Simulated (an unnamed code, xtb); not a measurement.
PBE against PBE0 for Al2H2O2, multiplicity 1. Each level is taken at its own relaxed geometries (xtb for GFN2-xTB; the unnamed code for the rest; where no basis is named, def2-TZVP; correlated levels with the program's default frozen cores; DFT functionals carry a dispersion term only where D3 is named).

The structure compared is the lowest at PBE0 among those that both levels reach and that pass the checks made (modes over 15 cm⁻¹, clear bonding, no singlet with degenerate open orbitals and, where defined, T1 under 0.022 for singlets or 0.03 for open shells and <S²> within 0.1 of the pure value). Its geometry at PBE0:

```xyz
6

Al    -1.1393     0.3491     0.0019
O     -0.0036    -0.0049    -1.2615
Al     1.1394    -0.3485    -0.0019
O      0.0041     0.0063     1.2615
H     -2.6373     0.8064     0.0044
H      2.6367    -0.8082    -0.0045
```
Charge 0, spin multiplicity 1.

```
quantity                                                            GFN2-xTB  PBE   PBE0    MP2
------------------------------------------------------------------  --------  ---  -----  -----
[OH][Al]([OH])[Al] (C2v) above [O]1[AlH][O][AlH]1 (D2h) (kcal/mol)         -  ___   56.9      -
[O][Al][O][AlH2] (C2v) above [O]1[AlH][O][AlH]1 (D2h) (kcal/mol)         6.5  ___   54.1   49.5
[OH][AlH][O][Al] (Cs) above [O]1[AlH][O][AlH]1 (D2h) (kcal/mol)            -  ___    5.8    9.2
[O][Al][AlH][OH] (Cs) above [O]1[AlH][O][AlH]1 (D2h) (kcal/mol)            -  ___   76.5   79.4
mean Al–H bond (Å)                                                     1.484  ___  1.566  1.560
mean O–Al bond (Å)                                                     1.755  ___  1.735  1.750
highest mode (cm⁻¹)                                                     2112  ___   2010   2060
harmonic zero-point energy (kcal/mol)                                  13.09  ___  14.34  14.45
```

**Question.** Estimate the withheld PBE values from the levels shown.

**Answer.** 
- [OH][Al]([OH])[Al] (C2v) above [O]1[AlH][O][AlH]1 (D2h) (kcal/mol), PBE: 55.6
- [O][Al][O][AlH2] (C2v) above [O]1[AlH][O][AlH]1 (D2h) (kcal/mol), PBE: 49.3
- [OH][AlH][O][Al] (Cs) above [O]1[AlH][O][AlH]1 (D2h) (kcal/mol), PBE: 6.0
- [O][Al][AlH][OH] (Cs) above [O]1[AlH][O][AlH]1 (D2h) (kcal/mol), PBE: 69.4
- mean Al–H bond (Å), PBE: 1.576
- mean O–Al bond (Å), PBE: 1.757
- highest mode (cm⁻¹), PBE: 1952
- harmonic zero-point energy (kcal/mol), PBE: 13.75

PBE − PBE0: [OH][Al]([OH])[Al] (C2v) above [O]1[AlH][O][AlH]1 (D2h) (kcal/mol) -1.2; [O][Al][O][AlH2] (C2v) above [O]1[AlH][O][AlH]1 (D2h) (kcal/mol) -4.8; [OH][AlH][O][Al] (Cs) above [O]1[AlH][O][AlH]1 (D2h) (kcal/mol) +0.2; [O][Al][AlH][OH] (Cs) above [O]1[AlH][O][AlH]1 (D2h) (kcal/mol) -7.1; mean Al–H bond (Å) +0.010; mean O–Al bond (Å) +0.021; highest mode (cm⁻¹) -57; harmonic zero-point energy (kcal/mol) -0.59.

A dash: that level gave no like point that passes the checks.

Energy differences are electronic, without zero-point terms. The ab initio and DFT runs are restricted. MP2 started from a stationary point reached with PBE0/def2-TZVP. Only some starts were tried; other isomers or loose complexes may lie lower. Modes are matched by rank, not by symmetry. 

PBE0 is itself an approximate functional, so these are differences between two approximations. Differences are taken before rounding.
Bonds are judged by distance (1.2 times the sum of covalent radii, 1.32 for bridging hydrogen, 1.5 where pieces are held stiffly; atoms across a flat four-ring of two O, N, S or halogen bridges, and doubly bridged s-block atoms, are not joined).
